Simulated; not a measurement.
Values are calculated unless marked as measured or tabulated.
Polarisability of the americium ion Am+, [Rn] 5f7 7s1, at imaginary frequency. Code: a radial shooting solver on a logarithmic mesh with Libxc functionals. Model: scalar-relativistic Kohn-Sham, LB94 model potential, spin-unpolarised, spherical densities, finite nucleus; Fermi nuclear charge, rms radius 5.9048 fm. Response by self-consistent Sternheimer equations with the Hartree and adiabatic LDA kernel, the relativistic mass of each level held fixed and spin-orbit coupling left out.

w (hartree),alpha1(iw) (bohr^3)
0.00266,43.89
0.0143,43.69
0.0360,42.64
0.0697,39.63
0.118,33.88
0.186,26.32
0.280,19.16
0.413,13.73
0.605,9.904
0.892,7.024
1.35,4.667
2.12,2.761
3.59,1.376
6.94,0.5169
17.5,0.1153

Static values: alpha1 = 43.89 bohr^3 (6.504 angstrom^3; uncoupled 85.51).

The run behind this took 0.94 s (wall time) on one thread (processor not recorded).
